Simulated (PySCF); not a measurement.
Choosing a molecule for a target property.

All species are isolated and taken at one optimised geometry (atoms past krypton carry core potentials, spin–orbit coupling is left out); the electronic structure was computed with PySCF and density fitting.

The conformers computed, where there is a choice (atom-mapped SMILES and torsion angles):
- `[O:1]=[S:2](=[O:3])([F:4])[c:5]1[cH:6][cH:7][cH:8][cH:9][cH:10]1`: O1–S2–C5–C6 23°
- `[CH2:1]=[CH:2]/[CH:3]=[C:4](\[CH3:5])[F:6]`: C1–C2–C3–C4 180°

The conformers of `C#C[C@@H]1C[C@@H](F)CSS1` aren't listed.

Question: Wanted: lowest singlet excitation between 6 eV and 7.4 eV (TDDFT PBE0/def2-SVPD) and HOMO–LUMO gap above 5.3 eV (PBE0/def2-SVPD), at PBE0-D3(BJ)/def2-SVP geometries. Which candidate meets both?
A. `[H][Cu]<-[NH3]`
B. `C1CS(=O)(=O)C1`
C. `[CH3][Zn][F]`
D. `C[Se](C)->[In]([CH3])([CH3])[CH3]`
E. `C#C[C@@H]1C[C@@H](F)CSS1`

Answer: C. Computed values:
```csv
species,lowest singlet excitation,HOMO–LUMO gap
[H][Cu]<-[NH3],4.06 eV,4.96 eV
C#C[C@@H]1C[C@@H](F)CSS1,4.18 eV,5.73 eV
C[Se](C)->[In]([CH3])([CH3])[CH3],5.24 eV,6.26 eV
[CH3][Zn][F],7.26 eV,8.20 eV
C1CS(=O)(=O)C1,7.50 eV,8.67 eV
```

Question: Wanted: HOMO energy above -6 eV (PBE0/def2-SVPD) and dipole moment above 2 D (PBE0/def2-SVPD), at PBE0-D3(BJ)/def2-SVP geometries. Which candidate meets both?
A. `C(=C(/C)F)/C=C`
B. `O=S(=O)(F)c1ccccc1`
C. `[CH3][Zn][F]`
D. `[H][Cu]<-[NH3]`

Answer: D. Computed values:
```
           species  HOMO energy  dipole moment
      [CH3][Zn][F]     -8.82 eV         2.79 D
O=S(=O)(F)c1ccccc1     -8.38 eV         5.36 D
    C(=C(/C)F)/C=C     -6.48 eV         1.44 D
    [H][Cu]<-[NH3]     -5.54 eV         6.72 D
```

Question: Wanted: smallest rotational constant between 2 GHz and 3 GHz (PBE0-D3(BJ)/def2-SVP) and static isotropic polarisability below 80 au (PBE0/def2-SVPD), at PBE0-D3(BJ)/def2-SVP geometries. Which candidate meets both?
A. `[H][Cu]<-[NH3]`
B. `O=S(=O)(F)c1ccccc1`
C. `C=C/C=C(\C)F`
D. `[CH3][Zn][F]`
E. `O=S1(=O)CCC1`

Answer: E. Computed values:
| species | smallest rotational constant | static isotropic polarisability |
| --- | --- | --- |
| O=S(=O)(F)c1ccccc1 | 0.730 GHz | 93.3 au |
| C=C/C=C(\C)F | 1.582 GHz | 69.5 au |
| O=S1(=O)CCC1 | 2.682 GHz | 60.3 au |
| [CH3][Zn][F] | 4.217 GHz | 35.6 au |
| [H][Cu]<-[NH3] | 8.205 GHz | 45.9 au |

Question: Wanted: lowest triplet excitation (Tamm–Dancoff) between 3.3 eV and 6.6 eV (TDA PBE0/def2-SVPD) and electronic spatial extent ⟨r²⟩ about the centre of nuclear charge above 1000 bohr² (PBE0/def2-SVPD), at PBE0-D3(BJ)/def2-SVP geometries. Which candidate meets both?
A. `[H][Cu]<-[NH3]`
B. `[CH3][Zn][F]`
C. `C=C/C=C(\C)F`
D. `O=S1(=O)CCC1`
E. `O=S(=O)(F)c1ccccc1`

Answer: E. Computed values:
| species | lowest triplet excitation (Tamm–Dancoff) | electronic spatial extent ⟨r²⟩ about the centre of nuclear charge |
| --- | --- | --- |
| C=C/C=C(\C)F | 3.05 eV | 735 bohr² |
| [H][Cu]<-[NH3] | 3.52 eV | 189 bohr² |
| O=S(=O)(F)c1ccccc1 | 3.98 eV | 1558 bohr² |
| [CH3][Zn][F] | 6.08 eV | 307 bohr² |
| O=S1(=O)CCC1 | 7.14 eV | 574 bohr² |

Wall times: PBE0-D3(BJ)/def2-SVP geometry optimisation (5 runs, 6 to 15 atoms), 5.6 s to 2.4 min each; TDDFT PBE0/def2-SVPD (7 runs, 6 to 22 atoms), 4.4 s to 5.2 min each. They ran on one thread of Intel Xeon 6975P-C (where recorded). This isn't a like-for-like benchmark. Some hosts were shared, so the times are rough.
